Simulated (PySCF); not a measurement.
## Two-dimensional NMR puzzle

Compound of formula C4H12BN. Correlations simulated from computed shifts and couplings:

HSQC (one-bond C–H):
```
  δH    δC  ¹J(C,H) (Hz)
3.10  55.5           153
2.35  32.8           150
1.66  16.7           148
1.65  16.7           140
1.57  32.8           136
```

COSY cross peaks (|J| ≥ 2 Hz):
```
  δH    δH  abs. J (Hz)  bonds
3.10  2.35          8.4      3
3.10  1.57         10.3      3
2.35  1.65          9.0      3
2.35  1.57         13.0      2
1.66  1.65         12.7      2
1.66  1.57         10.8      3
1.65  1.57         11.9      3
```

HMBC (two and three bonds, |J| ≥ 2.5 Hz):
```
  δH        δC [abs. J in Hz]
3.10               32.8 [2.6]
2.35  55.5 [2.9], 32.8 [12.9]
1.94               55.5 [6.5]
1.66  55.5 [15.2], 32.8 [2.8]
1.65               32.8 [3.7]
1.57   55.5 [5.5], 16.7 [4.6]
```

Computed data (PySCF 2.14.0 with density-fitted response routines): structure optimised with PBE0-D3(BJ)/def2-SVP, J: B3LYP/pcJ-1 (spin–dipole term only in couplings to heteroatoms), shielding tensors at PBE/pcSseg-1 (GIAO). Relativity neglected, one computed conformer, rapidly exchanging positions averaged, in vacuum.

Chemical shifts δ = σref − σ; TMS for ¹H and ¹³C, all at this level.

Exchangeable hydrogens are left out of these lists, and C,H couplings along chains are those of one rotamer, so weak HMBC peaks may be missing or extra.

**Question.** Work out the connectivity.

**Answer.** SMILES [BH3-][NH2+]C1CCC1.

Mapped SMILES: `[BH3-:1][NH2+:2][CH:3]1[CH2:4][CH2:5][CH2:6]1`. Hydrogens are named by the atom that carries them. Ha(C4), Ha(C5), Ha(C6) are cis to N2 on the ring; Hb(C4), Hb(C5), Hb(C6) are trans to N2 on the ring.

- δC 55.5 is C3, an sp3 CH bonded to N (δH 3.10).
- δC 32.8 is C4/C6, an sp3 CH2 in a ring (δH 1.57, 2.35).
- δC 16.7 is C5, an sp3 CH2 in a ring (δH 1.65, 1.66).
- COSY links 3.10–2.35, 3.10–1.57, 2.35–1.65, 2.35–1.57, 1.66–1.65, 1.66–1.57.

The data come from this structure; uniqueness wasn't tested.

OH and NH positions are those of a molecule without intermolecular hydrogen bonds; in solution they move with solvent, concentration and temperature, and exchange usually removes their couplings. Hydrogens on boron are broadened and split by ¹¹B (spin 3/2, 80 %) and 10B (spin 3). Unscaled 3J(H,H) at this level run about 10 % above measured values. Shifts are as computed. Against solution values, carbons near 30 ppm lie about +2 ppm off and those near 130 ppm about +2 ppm. Of 1211 compounds with measured shifts, 218 miss one by over three times the rms of a fit or turn the order of signals round; such compounds aren't used in these exercises. Across freely rotating sp3–sp3 bonds, 3J(H,H) is taken as (2 J gauche + J anti)/3 from the one conformer, which assumes equal rotamer populations. 3J across rotatable bonds or in flexible rings reflects this conformer alone.

Wall times with 18 atoms in the input: PBE/pcSseg-1 NMR shielding, 28 s; B3LYP/pcJ-1 indirect spin-spin coupling, 75 s. They ran on one thread (processor not recorded). Each time covers all that its run computed.
